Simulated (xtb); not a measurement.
xtb input:

```bash
xtb mol.xyz --gfn 1 --sp --chrg 0 --uhf 0
```
mol.xyz:
```
1

Ca     0.00000000     0.00000000     0.00000000
```

**Question.** What final total energy does it print?

**Answer.** -0.58646 Eh (GFN1-xTB).
